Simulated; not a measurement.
Reactions of ClFGeH₄SSi, SMILES `F[SiH](Cl)[S][GeH3]`.

Computed with an electronic-structure code on PBE0-D4/def2-TZVP structures; ΔE is electronic, products minus reactants. CCSD(T)/CBS is the MP2 limit (def2-TZVPP, def2-QZVPP) plus CCSD(T) − MP2 in def2-TZVPP, frozen cores. This one scheme is used for every species. For Ge outer-core shells are correlated without core-valence functions, which leaves a few kJ/mol of doubt a bond. Scalar relativity is left out up to krypton. Each species was taken in one conformer, which may not be the lowest.

| reaction | CCSD/CBS(def2) (kcal/mol) | CCSD(T)/CBS(def2) (kcal/mol) |
| --- | --- | --- |
| `F[SiH](Cl)[S][GeH3]` + `CCF` → `C[C@H](F)[Si@H](F)Cl` + `[SH][GeH3]` | 21.7 | 22.1 |
| `F[SiH](Cl)[S][GeH3]` + `S[SiH2]Cl` → `F[SiH](Cl)S[SiH2]Cl` + `[SH][GeH3]` | 2.0 | 2.0 |
| `F[SiH](Cl)[S][GeH3]` + CH₄ → `C[SiH](F)Cl` + `[SH][GeH3]` | 15.0 | 15.8 |
| `F[SiH](Cl)[S][GeH3]` + `C[SiH3]` → `C[SiH2][SiH](F)Cl` + `[SH][GeH3]` | 18.6 | 19.0 |

Largest T1 diagnostic: 0.011, for `F[SiH](Cl)[S][GeH3]`.

Wall-clock times of runs on species here: PBE0-D4/def2-TZVP vibrational analysis (7 runs), 1.7 s to 3 min each. They ran on 2 to 4 threads of Arm Neoverse V1 or Arm Neoverse V2 (where recorded). Some shared hosts; development build.
